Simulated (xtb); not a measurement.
xtb input (GFN1-xTB):

```bash
xtb mol.xyz --gfn 1 --sp --chrg 1 --uhf 1
```
mol.xyz:
```
4

Sc    -0.30994329     0.07106844     0.42106332
F     -1.47632638    -1.06257391    -0.25697906
F      0.63434471     1.20892081    -0.83371197
F      1.56518269    -0.31217326     0.10820995
```

End of the output:

```
         :::::::::::::::::::::::::::::::::::::::::::::::::::::
         ::                     SUMMARY                     ::
         :::::::::::::::::::::::::::::::::::::::::::::::::::::
         :: total energy             -15.830932519625 Eh    ::
         :: gradient norm              0.029859176447 Eh/a0 ::
         :: HOMO-LUMO gap              2.884810155688 eV    ::
         ::.................................................::
         :: SCC energy               -15.838721672366 Eh    ::
         :: -> electrostatic           0.232200418589 Eh    ::
         :: repulsion energy           0.008365572445 Eh    ::
         :: dispersion energy         -0.000576419704 Eh    ::
         :: halogen bond corr.         0.000000000000 Eh    ::
         :: add. restraining           0.000000000000 Eh    ::
         :: total charge               1.000000000002 e     ::
         :::::::::::::::::::::::::::::::::::::::::::::::::::::

           -------------------------------------------------
          |                Property Printout                |
           -------------------------------------------------

    * Orbital Energies and Occupations

         #    Occupation            Energy/Eh            Energy/eV
      -------------------------------------------------------------
         1        2.0000           -1.2547585             -34.1437
         2        2.0000           -1.2113613             -32.9628
         3        2.0000           -1.1930349             -32.4641
         4        2.0000           -0.9664558             -26.2986
         5        2.0000           -0.9159953             -24.9255
         6        2.0000           -0.9057688             -24.6472
         7        2.0000           -0.8917501             -24.2658
         8        2.0000           -0.8838534             -24.0509
         9        2.0000           -0.8782612             -23.8987
        10        1.9999           -0.8725967             -23.7446
        11        1.9998           -0.8718127             -23.7232
        12        1.0003           -0.8559096             -23.2905 (HOMO)
        13                         -0.7498947             -20.4057 (LUMO)
        14                         -0.7159671             -19.4825
        15                         -0.7152398             -19.4627
        16                         -0.7088148             -19.2878
        17                         -0.7080081             -19.2659
        18                         -0.6845764             -18.6283
        19                         -0.4546258             -12.3710
        20                         -0.3776082             -10.2752
        21                         -0.1949957              -5.3061
      -------------------------------------------------------------
                  HL-Gap            0.1060148 Eh            2.8848 eV
             Fermi-level           -0.8332951 Eh          -22.6751 eV

  Mulliken/CM5 charges         n(s)   n(p)   n(d)
     1Sc    1.01155  1.42672   1.086  0.902  0.001
     2F    -0.05300 -0.23426   1.699  5.354  0.000
     3F     0.02073 -0.09623   1.775  5.204  0.000
     4F     0.02073 -0.09623   1.775  5.204  0.000

Wiberg/Mayer (AO) data.
largest (>0.10) Wiberg bond orders for each atom

 ---------------------------------------------------------------------------
     #   Z sym  total        # sym  WBO       # sym  WBO       # sym  WBO
 ---------------------------------------------------------------------------
     1  21 Sc   2.529 --     2 F    1.118     4 F    0.706     3 F    0.706
     2   9 F    1.492 --     1 Sc   1.118     4 F    0.187     3 F    0.187
     3   9 F    1.391 --     1 Sc   0.706     4 F    0.498     2 F    0.187
     4   9 F    1.391 --     1 Sc   0.706     3 F    0.498     2 F    0.187
Note: The following floating-point exceptions are signalling: IEEE_UNDERFLOW_FLAG IEEE_DENORMAL
normal termination of xtb
 ---------------------------------------------------------------------------

Topologies differ in total number of bonds
Writing topology from bond orders to xtbtopo.mol

 dipole moment from electron density (au)
     X       Y       Z
  -0.5551   0.4321   1.2464  total (Debye):    3.638

           -------------------------------------------------
          | TOTAL ENERGY              -15.830932519625 Eh   |
          | GRADIENT NORM               0.029859176447 Eh/α |
          | HOMO-LUMO GAP               2.884810155688 eV   |
           -------------------------------------------------

------------------------------------------------------------------------
------------------------------------------------------------------------
 total:
 SCF:
```
